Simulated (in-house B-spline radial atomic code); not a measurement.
**Binding energies in Pu IX (Pu8+)**

NIST's tabulated ground configuration is [Xe] 4f14 5d10 5f3 6s2 6p3; each binding energy is the energy of the ion with one electron taken from that subshell, relaxed, less that of the parent. Method: Dirac-Hartree-Fock, average of configuration, Fermi nucleus of rms radius 5.8948 fm. Calculated with an all-electron radial atomic-structure program (B-spline basis). Energies include first-order Breit, QED and recoil terms.

| subshell | X-ray name | binding energy (eV) | -ε (eV) | relaxation (eV) |
| --- | --- | --- | --- | --- |
| 1s | K | 121903 | 122800.5 | 103.1 |
| 2s | L1 | 23235.5 | 23407.2 | 60.4 |
| 3d3/2 | M4 | 4096.4 | 4139.9 | 34.8 |
| 3d5/2 | M5 | 3901.7 | 3941.2 | 33.6 |
| 4s | N1 | 1688.2 | 1708.0 | 13.8 |
| 4d3/2 | N4 | 974.5 | 988.4 | 12.5 |
| 4d5/2 | N5 | 926.7 | 939.4 | 12.0 |
| 5s | O1 | 476.5 | 482.1 | 4.3 |
| 5d3/2 | O4 | 233.5 | 236.4 | 2.8 |
| 5d5/2 | O5 | 223.8 | 226.4 | 2.6 |
| 6s | P1 | 155.4 | 156.4 | 0.6 |
| 6p | - | 123.1 | 123.7 | 0.4 |
| 5f | - | 111.5 | 112.7 | 1.3 |

Relaxation = -ε minus the binding energy without Breit, QED and recoil terms.

(1) What does it cost to remove both a 5s and a 5d5/2 electron?

(2) What does it cost to remove both a 5d3/2 and a 5f electron?

(3) What does it cost to remove two 1s electrons?

Answers

(1) 725.08 eV, which is 24.81 eV more than the two single binding energies together.

(2) 365.94 eV, which is 20.92 eV more than the two single binding energies together.

(3) 245920 eV, which is 2117 eV more than the two single binding energies together.

Timing: 38 timed runs behind this took 1.6 to 2.2 s of wall time each (median 1.8 s), on one thread (processor not recorded).
